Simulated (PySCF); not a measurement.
Several orderings of computed values.

All species are isolated and taken at one optimised geometry, non-relativistic unless stated. Electronic properties by PySCF.

Dipoles, sizes and rotational constants follow the conformer. The torsions of the flexible species, by atom-mapped SMILES:
- `[CH3:1][CH2:2][CH:3]=[C:4]1[CH2:5][CH:6]([CH3:7])[CH2:8]1`: C1–C2–C3–C4 -119°
- `[CH:1]#[C:2][P@@:3]([CH3:4])(=[S:5])[C@@H:6]([CH3:7])[CH2:8][CH3:9]`: C2–P3–C6–C7 170°, P3–C6–C8–C9 167°
- `[CH2:1]=[CH:2][P@@:3](=[CH2:4])([CH3:5])[C:6]([CH3:7])([CH3:8])[CH3:9]`: C1–C2–P3–C4 -7°, C2–P3–C6–C7 -56°
- `[CH2:1]=[CH:2][S:3][CH2:4][CH3:5]`: C1–C2–S3–C4 -3°, C2–S3–C4–C5 -78°
- `[O:1]=[CH:2][Si@H:3]([SiH2:4][O:5][SiH3:6])[S:7][SiH3:8]`: O1–C2–Si3–Si4 95°, C2–Si3–Si4–O5 -116°, Si3–Si4–O5–Si6 -8°, C2–Si3–S7–Si8 36°
- `[CH3:1][CH2:2][CH2:3][CH2:4][P:5]([CH3:6])[CH:7]1[CH2:8][CH2:9]1`: C1–C2–C3–C4 180°, C2–C3–C4–P5 176°, C3–C4–P5–C6 175°, C4–P5–C7–C8 -102°
- `[CH3:1][CH2:2][C:3]([CH3:4])([CH3:5])[PH:6][CH:7]1[CH2:8][CH2:9]1`: C1–C2–C3–C4 -57°, C2–C3–P6–C7 68°, C3–P6–C7–C8 -100°
- `[CH:1]#[C:2][C@@:3]([CH3:4])([SiH2:5][CH3:6])[N:7]([SiH3:8])[SiH3:9]`: C2–C3–Si5–C6 -56°, C2–C3–N7–Si8 158°

The conformers of `CN=P1(NC)CCCC1`, `C1CC[C@H]2CC[C@H]2C1` and `C=C[C@@H]1CC[C@H](C)[P@H]1=S` aren't listed.

Problem. Rank by HOMO–LUMO gap, lowest first (PBE0/pcSseg-1 at GFN2-xTB geometries).
A. `CCC=C1CC(C)C1`
B. `C#C[P@@](C)(=S)[C@@H](C)CC`
C. `C1CC[C@H]2CC[C@H]2C1`
D. `CN=P1(NC)CCCC1`

Solution. B (6.15 eV), D (6.63 eV), A (7.11 eV), C (9.21 eV).

Problem. Rank by smallest rotational constant, highest first (GFN2-xTB).
A. `O=C[Si@H]([SiH2]O[SiH3])S[SiH3]`
B. `C=C[P@@](=C)(C)C(C)(C)C`
C. `C(SC=C)C`
D. `CC1(C)CS1`
E. `C#C[P@@](C)(=S)[C@@H](C)CC`
F. `CCCCP(C)C1CC1`
G. `CCC(C)(C)PC1CC1`

Solution. D (3.043 GHz), C (2.259 GHz), B (0.996 GHz), G (0.830 GHz), E (0.774 GHz), F (0.550 GHz), A (0.496 GHz).

Problem. By how much do the two ends of that ranking differ?

Solution. By 2.547 GHz, between `CC1(C)CS1` and `O=C[Si@H]([SiH2]O[SiH3])S[SiH3]`.

Problem. Rank by dipole moment, highest first (PBE0/pcSseg-1 at GFN2-xTB geometries).
A. `CCCCP(C)C1CC1`
B. `C#C[C@@](C)([SiH2]C)N([SiH3])[SiH3]`
C. `CCC=C1CC(C)C1`
D. `C#C[P@@](C)(=S)[C@@H](C)CC`
E. `O=C[Si@H]([SiH2]O[SiH3])S[SiH3]`

Solution. D (4.28 D), E (2.29 D), B (1.44 D), A (1.23 D), C (0.30 D).

Problem. By how much do the two ends of that ranking differ?

Solution. By 3.98 D, between `C#C[P@@](C)(=S)[C@@H](C)CC` and `CCC=C1CC(C)C1`.

Problem. Rank by HOMO energy, lowest first (PBE0/pcSseg-1 at GFN2-xTB geometries).
A. `CN=P1(NC)CCCC1`
B. `C=C[C@@H]1CC[C@H](C)[P@H]1=S`
C. `C1CC[C@H]2CC[C@H]2C1`
D. `CCC(C)(C)PC1CC1`

Solution. C (-7.85 eV), D (-6.68 eV), B (-6.40 eV), A (-5.60 eV).

Timing: 12 timed runs behind this (PBE0/pcSseg-1 NMR shielding; inputs of 13 to 26 atoms) needed 11 s to 2.8 min of wall time each (median 61 s), on one thread of various Arm Neoverse and Intel Xeon processors (where recorded). Some hosts were shared with other jobs.
